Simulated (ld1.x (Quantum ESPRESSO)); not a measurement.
# Logarithmic derivatives: sulfur, PAW

S (Z = 16), PAW, made with ld1.x (Quantum ESPRESSO) 7.5 (PW91, scalar-relativistic). Core [He], reference 2s2 2p6 3s2 3p4. Waves: 2s (bound): rcut 0.72, rcutus 0.90 bohr; 3s (bound): rcut 0.72, rcutus 0.90 bohr; 2p (bound): rcut 0.58, rcutus 0.82 bohr; 3p (bound): rcut 0.58, rcutus 0.82 bohr; 3d channel at -0.05 Ry: rcut 0.64, rcutus 0.76 bohr; 3d channel at 2.55 Ry: rcut 0.64, rcutus 0.76 bohr. Local part: all-electron potential smoothed inside 0.58 bohr (lloc = -1). Core correction: a·sin(br)/r model core, default radius (core density twice the valence density). Augmentation charge: BESSEL, radius 0.64 bohr.

The phase is arctan(r·u′/u) with u = r·R(r), unwrapped; energies in Ry, scanned from -18 to 5 Ry. A pole is an energy at which the radial function vanishes at the test radius. The pseudo phase is shifted by a multiple of π to meet the all-electron one at the reference energy, and phase errors are pseudo minus all-electron; the curves can meet again beyond the range given. Levels narrower than the energy grid can be missing from the lists of poles.

Question: For each channel, where are the poles, and over which energies does the pseudopotential scatter like the atom?

Answer:

```
channel  radius (bohr)  reference energy (Ry)  poles, all-electron  poles, pseudo  unbroken range about the reference energy with phases within 0.05 rad  phase error 1 Ry above the reference energy (rad)
      s           1.00                  -1.27               -14.56         -14.56                                                        the whole range                                             +0.000
      p           1.00                  -0.52               -10.65         -10.65                                                        the whole range                                             -0.000
      d           1.00                  -0.05                 none           none                                                        the whole range                                             +0.000
```

The ghost test of this file was not conclusive. Its overlap operator is not positive definite in a basis up to 400 Ry (lowest eigenvalue s -0.07), so the file is unfit for use: the generalised eigenproblem breaks down once the basis is large enough, and its test numbers describe a broken file.

Phases in the p channel:

```csv
E (Ry),all-electron,pseudo
-18.00,1.271,1.269
-17.52,1.261,1.259
-17.04,1.250,1.248
-16.56,1.238,1.236
-16.08,1.222,1.220
-15.60,1.204,1.201
-15.12,1.180,1.178
-14.64,1.149,1.146
-14.16,1.105,1.102
-13.68,1.037,1.034
-13.20,0.917,0.914
-12.72,0.656,0.652
-12.24,-0.049,-0.052
-11.76,-0.989,-0.988
-11.28,-1.378,-1.377
-10.80,-1.538,-1.538
-10.32,-1.624,-1.624
-9.84,-1.678,-1.678
-9.36,-1.716,-1.717
-8.88,-1.746,-1.746
-8.40,-1.770,-1.771
-7.92,-1.790,-1.791
-7.44,-1.809,-1.810
-6.96,-1.826,-1.827
-6.48,-1.843,-1.844
-6.00,-1.859,-1.860
-5.52,-1.875,-1.875
-5.04,-1.891,-1.892
-4.56,-1.907,-1.908
-4.08,-1.925,-1.925
-3.60,-1.943,-1.943
-3.12,-1.962,-1.962
-2.64,-1.983,-1.983
-2.16,-2.005,-2.006
-1.68,-2.030,-2.030
-1.20,-2.057,-2.057
-0.72,-2.087,-2.087
-0.24,-2.121,-2.121
0.24,-2.160,-2.160
0.72,-2.204,-2.204
1.20,-2.255,-2.256
1.68,-2.314,-2.316
2.16,-2.383,-2.386
2.64,-2.464,-2.470
3.12,-2.560,-2.570
3.60,-2.673,-2.689
4.08,-2.804,-2.829
4.56,-2.954,-2.988
```

Timing: the calculation behind this needed 3.1 s (wall time) on one thread (processor not recorded).
